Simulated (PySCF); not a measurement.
Job file and geometry (Å, from GFN2-xTB) of an NMR shielding run on `C(C)[C@@H]1C[C@@]1([SiH3])Br`, C$_{5}$H$_{11}$BrSi, GIAO PBE0/pcSseg-1 NMR shielding, non-relativistic, gas phase in PySCF; density fitting, a coarse starting grid and PySCF grid level 2 are the driver's defaults:

```
$ OMP_NUM_THREADS=1 python probes_run.py task.json out

{"job": {"kind": "nmr", "xc": "PBE0", "basis": "pcSseg-1"}, "charge": 0, "multiplicity": 1}
C     -2.510001    -0.349586     0.192520
C     -1.056348    -0.247098     0.645955
C     -0.277307     0.685137    -0.251258
C      0.415158     0.179100    -1.478625
C      1.220535     0.648832    -0.303489
Si     2.365196    -0.466602     0.711958
Br     2.078461     2.400093    -0.518463
H     -2.992591     0.624441     0.234856
H     -2.562595    -0.714263    -0.830885
H     -3.060476    -1.033817     0.833427
H     -0.599793    -1.238179     0.633094
H     -1.020672     0.123844     1.673688
H     -0.734389     1.666493    -0.334547
H      0.404652    -0.884889    -1.671291
H      0.394248     0.781616    -2.375324
H      1.822843    -1.825714     0.725330
H      3.664943    -0.443962     0.045192
H      2.439377     0.100873     2.056204
```

Question: What does the program print?

Answer: 
```
coarse grid: 66840 points
cycle   1  E = -3059.7558651345  dE = -5.393e-01  |g| = 7.518e-01  |ddm| = 3.850e+00
cycle   2  E = -3059.7563746344  dE = -5.095e-04  |g| = 4.905e-01  |ddm| = 6.462e-01
cycle   3  E = -3059.7901254213  dE = -3.375e-02  |g| = 1.533e-01  |ddm| = 4.901e-01
cycle   4  E = -3059.7958076642  dE = -5.682e-03  |g| = 2.828e-02  |ddm| = 1.858e-01
cycle   5  E = -3059.7959736164  dE = -1.660e-04  |g| = 7.179e-03  |ddm| = 3.447e-02
cycle   6  E = -3059.7959855910  dE = -1.197e-05  |g| = 1.318e-03  |ddm| = 6.811e-03
cycle   7  E = -3059.7959859354  dE = -3.444e-07  |g| = 7.006e-04  |ddm| = 2.350e-03
final grid: 140136 points
cycle   8  E = -3059.7960120392  dE =  1.663e-07  |g| = 1.130e-03  |ddm| = 2.511e-03
cycle   9  E = -3059.7960114322  dE =  6.070e-07  |g| = 1.910e-03  |ddm| = 3.210e-03
cycle  10  E = -3059.7960123726  dE = -9.404e-07  |g| = 7.478e-05  |ddm| = 1.979e-03
cycle  11  E = -3059.7960123739  dE = -1.268e-09  |g| = 8.766e-06  |ddm| = 7.632e-05
cycle  12  E = -3059.7960123739  dE = -1.546e-11  |g| = 3.083e-06  |ddm| = 1.237e-05
converged SCF energy = -3059.7960123739

GIAO shielding tensors (ppm)
atom      isotropic    diamagn.    paramagn.     s11        s22        s33       span
  0 C      171.236     245.412     -74.176    159.311    166.164    188.232     28.922
  1 C      157.623     246.545     -88.922    143.623    155.513    173.733     30.109
  2 C      153.370     249.142     -95.772    103.368    155.590    201.151     97.782
  3 C      162.783     252.033     -89.250    127.468    157.340    203.540     76.072
  4 C      152.493     253.808    -101.315    109.811    126.367    221.301    111.490
  5 Si     409.939     879.311    -469.372    382.774    385.601    461.440     78.666
  6 Br    2028.588    3122.580   -1093.992   1397.017   1670.866   3017.883   1620.866
  7 H       30.615      28.891       1.723     26.163     28.786     36.895     10.732
  8 H       30.616      29.547       1.069     25.628     29.900     36.319     10.691
  9 H       30.505      27.831       2.674     25.526     27.357     38.631     13.106
 10 H       31.135      32.638      -1.503     24.805     32.618     35.982     11.178
 11 H       29.499      31.343      -1.844     23.689     29.918     34.890     11.201
 12 H       30.290      32.700      -2.410     22.795     31.734     36.341     13.547
 13 H       31.148      32.571      -1.423     26.027     27.865     39.552     13.525
 14 H       30.382      31.868      -1.486     24.325     28.652     38.169     13.844
 15 H       27.804      29.266      -1.461     23.102     26.583     33.729     10.627
 16 H       27.433      28.484      -1.052     23.515     25.864     32.919      9.404
 17 H       27.397      28.826      -1.430     23.922     25.289     32.979      9.056
```

Relativistic effects, spin–orbit coupling among them, are left out; they matter for Br and for the light atoms bonded to it.

Size and cost of the density-fitted run: 205 basis functions, 73 s wall time on 1 thread of an Arm Neoverse N1, shared host; peak memory 0.86 GiB.
